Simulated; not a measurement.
Species: Md IV. Configuration: [Rn] 5f11 7s1 (not the ground configuration). Method: non-relativistic Kohn-Sham, r2SCAN, spin-polarised, spherical densities, point nucleus; open shells are filled with parallel spins first (spin-orbit coupling, left out, can overturn this in heavy ions); meta-GGA in the generalised Kohn-Sham scheme; relativity is left out, which matters for an element this heavy; computed with a radial shooting solver on a logarithmic mesh with Libxc functionals.

X-ray form factor f0, the Fourier transform of the density (f0(0) = 98):

| sin(theta)/lambda (1/angstrom) | f0 (electrons) |
|---|---|
| 0.05 | 96.953 |
| 0.1 | 94.117 |
| 0.15 | 90.149 |
| 0.2 | 85.629 |
| 0.25 | 80.926 |
| 0.3 | 76.275 |
| 0.4 | 67.717 |
| 0.5 | 60.513 |
| 0.6 | 54.525 |
| 0.8 | 45.198 |
| 1 | 38.470 |
| 1.25 | 32.318 |
| 1.5 | 27.331 |
| 2 | 19.421 |

The run behind this took 0.29 s of wall time on one thread (processor not recorded).
